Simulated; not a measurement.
Compare A (`[SiH3]N=C1CC1`) with its isomer B (`C=C[SiH]1CN1`).

Computed with an electronic-structure code on PBE0-D4/def2-TZVP structures; ΔE is electronic, products minus reactants. CBS: MP2 limit from def2 TZ/QZ plus the TZ coupled-cluster correction, frozen cores. DFT in def2-TZVPP. B3LYP here is the variant with VWN-RPA as its local correlation; programs differ in this. One conformer a species, not always the lowest.

Task: Which is lower in electronic energy at CCSD(T)/CBS, and by how much? (Estimate.)

Result: The calculation gave: B, by 6.8 kcal/mol.

Task: Give E(B) − E(A) in kcal/mol with B3LYP-D4, HF/def2-TZVPP, B2PLYP, CCSD(T)/def2-TZVPP, CCSD/def2-TZVPP, PBE-D4, MP2/def2-TZVPP. (An estimate is asked.)

Result: Computed: B3LYP-D4 -3.7, HF/def2-TZVPP 0.4, B2PLYP -3.9, CCSD(T)/def2-TZVPP -5.1, CCSD/def2-TZVPP -4.5, PBE-D4 -4.0, MP2/def2-TZVPP -4.8. The order is the other way round with HF/def2-TZVPP.

Largest T1 diagnostic: 0.012.

In def2-TZVPP, CCSD(T) changes the Hartree–Fock value by −5.5 kcal/mol (the triples alone add −0.6 kcal/mol) and MP2 changes it by −5.3 kcal/mol.

Wall times of runs on species here (12 atoms): PBE-D4/def2-TZVPP single point (2 runs), 2.1 to 2.7 s each; CCSD(T)/def2-TZVPP single point (2 runs), 87 s to 2.8 min each. They ran on 4 threads of Arm Neoverse V1 or Intel Xeon Platinum 8488C. The hosts were shared, so the times are rough. The program was a development build.
